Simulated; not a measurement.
Neutral phosphorus, configuration [Ne] 3s2 3p1 4s2 (not the ground configuration).

Calculated with a radial shooting solver on a logarithmic mesh with Libxc functionals: scalar-relativistic Kohn-Sham, exchange-only B88, spin-polarised, spherical densities, finite nucleus; open shells are filled with parallel spins first; Fermi nuclear charge, rms radius 3.1889 fm.

Energy parts (hartree):
part                  energy
total             -340.97007
kinetic            342.51629
electron-nucleus  -808.98872
Hartree            147.75156
exchange           -22.24921

Orbitals (lengths in bohr, moments of r in powers of bohr; r(max) is where P^2 peaks):
orbital  occ.  eigenvalue (hartree)   r(max)
1s up       1             -77.04798  0.06763
1s down     1             -77.04267  0.06763
2s up       1              -6.77515   0.4186
2s down     1              -6.76904   0.4187
2p up       3              -4.96574   0.3532
2p down     3              -4.95758   0.3534
3s up       1              -0.82413    1.519
3s down     1              -0.76325    1.511
3p up       1              -0.47570    1.691
4s up       1              -0.09070    4.576
4s down     1              -0.08548    4.757

The highest occupied level is 4s down at -2.326 eV. Summed over all electrons, <r^2> = 80.38 bohr^2, which gives a Langevin (diamagnetic) susceptibility term of -63.7 x 10^-6 cm^3/mol. The spin density at the nucleus is -0.0189 e/bohr^3 (1s -0.0952, 2s 0.0184, 3s -0.0940, 4s 0.1520). Spin moment in Bohr magnetons: 1. The density falls to 0.001 e/bohr^3 at r = 5.68 bohr. The electron density at the nucleus is 2401 e/bohr^3 (large components only).

Empty levels of this run are not shown, since the potential may be unsettled where no density lies.

Time and hardware: the calculation behind this took 0.26 s of wall time on one thread (processor not recorded).
